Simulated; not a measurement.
The gradient vanishes at this geometry of [SiF5]−.

```xyz
6

Si     0.0000     0.0000    -0.0261
F      0.0000     0.0000     1.5844
F      1.6142     0.0000    -0.3896
F      0.0000     1.6142    -0.3896
F     -1.6142     0.0000    -0.3896
F      0.0000    -1.6142    -0.3896
```
Charge -1, spin multiplicity 1.

Task: Is this stationary point a minimum or a saddle point for PBE0/def2-TZVPD, restricted? Give the evidence from the Hessian.

Result: First-order saddle, 101i cm⁻¹. Vibrational wavenumbers (cm⁻¹): 101i, 294, 294, 434, 465, 470, 470, 521, 691, 845, 845, 871. The lowest imaginary mode moves mainly F4, F3, F6, F5. Stepping along it and relaxing lowers the energy by 3.13 kcal/mol: the bonds are kept, in a shape that is trigonal bipyramidal (that point against this one: sorted bond angles differing by up to 35°), and the point group is then D3h (minimum).
